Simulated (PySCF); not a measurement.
The multiplicity was assumed; other spin states weren't computed. The geometry has D3h symmetry (within 0.05 Å) and had no frequency check at the DFT level, so a distortion to lower symmetry isn't ruled out.

Excitations are Tamm–Dancoff values on a coarser integration grid. The basis has no diffuse functions, so Rydberg states are missing or too high.

Z-matrix (Å, degrees):
```
Ni
C 1 2.0233
C 2 1.3948 1 69.84
H 2 1.0959 3 120.20 1 103.13
H 3 1.0959 2 120.20 4 -153.73
H 2 1.0959 4 114.64 3 -155.12
H 3 1.0959 5 114.64 2 -155.12
C 1 2.0233 2 79.68 4 64.29
C 8 1.3948 1 69.84 2 -179.95
H 8 1.0959 9 120.20 1 -103.13
H 9 1.0959 8 120.20 10 153.72
H 8 1.0959 10 114.64 9 155.12
H 9 1.0959 11 114.63 8 155.12
C 1 2.0233 2 120.00 4 -115.73
C 14 1.3948 1 69.84 2 -179.95
H 14 1.0959 15 120.20 1 -103.13
H 15 1.0959 14 120.20 16 153.73
H 14 1.0959 16 114.64 15 155.12
H 15 1.0959 17 114.63 14 155.12
```
Charge 0, spin multiplicity 1.

Question: Predict the S1–T1 gap (TDA), LUMO, charge on the central atom (Mulliken), dipole moment and S1 excitation (TDA) from TPSSh-D3(BJ)/def2-TZVP // r2SCAN-D4/def2-SVP (PySCF 2.14.0).

Answer: 
```
Quantity                                  Result
-------------------------------------  ---------
S1–T1 gap (TDA)                          0.60 eV
LUMO                                     0.05 eV
charge on the central atom (Mulliken)     0.00 e
dipole moment                          0.000 e·Å
S1 excitation (TDA)                      4.07 eV
```
